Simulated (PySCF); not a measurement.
Task: Write Cartesian coordinates for `[O+]#[C-]->[Ru+]1234(<-[C-]#[O+])([N]=C=S)<-[cH]5[cH]->1[cH]->2[cH-]->3[cH]->45` as optimised with PBE0-D3(BJ)/def2-SVP. (Singlet state.)

Result: 
```xyz
18
C8H5NO2RuS angstrom
Ru     0.015    0.170   -0.404
C      1.200   -0.547    1.372
C     -0.176   -0.714    1.684
C     -0.814    0.552    1.661
C      0.185    1.533    1.330
C      1.423    0.857    1.156
H      1.948   -1.336    1.327
H     -0.678   -1.669    1.835
H     -1.864    0.746    1.872
H      0.030    2.609    1.265
H      2.379    1.326    0.928
C      1.287    0.108   -1.768
O      2.101    0.089   -2.569
C     -1.093    1.257   -1.444
O     -1.773    1.943   -2.052
N     -0.898   -1.468   -1.146
C     -1.351   -2.202   -1.962
S     -1.977   -3.238   -3.010
```

Orientation and origin are arbitrary. Atoms count from 1 in this order. The C–Ru distances run from 1.866 Å (Ru1–C12) to 2.275 Å (Ru1–C3), a spread of 0.409 Å. Ru1 (ruthenium bonded to 7 C and N) has angles from 36.4° to 159.4°. The C–C distances run from 1.418 Å (C3–C4) to 1.439 Å (C4–C5), a spread of 0.021 Å.

Bonds between heavy atoms (Å): Ru1–C2 2.252, Ru1–C3 2.275, Ru1–C4 2.258, Ru1–C5 2.213, Ru1–C6 2.211, Ru1–C12 1.866, Ru1–C14 1.869, Ru1–N16 2.017, C2–C3 1.421, C2–C6 1.438, C3–C4 1.418, C4–C5 1.439, C5–C6 1.421, C12–O13 1.142, C14–O15 1.141, N16–C17 1.188, C17–S18 1.601.

Computed with PBE0-D3(BJ)/def2-SVP geometry optimisation, gas phase, def2 core potentials past Kr in PySCF 2.14.0.

Point group: near Cs, missed by 0.16 Å at most; the miss may be what the optimiser left on a soft mode. Whether it is a minimum is left open (no frequencies). Torsions: Ru1–C2–C3–Ru1 0°, Ru1–C2–C6–Ru1 0°, Ru1–C3–C4–Ru1 0°, Ru1–C4–C5–Ru1 0°, Ru1–C5–C6–Ru1 0°.

Cost: the PBE0-D3(BJ)/def2-SVP geometry optimisation behind this (18 atoms in its input) took 28 min of wall time on one thread of AMD EPYC, with a peak memory of 1.4 GiB. The host was shared with other jobs, which can slow a run.
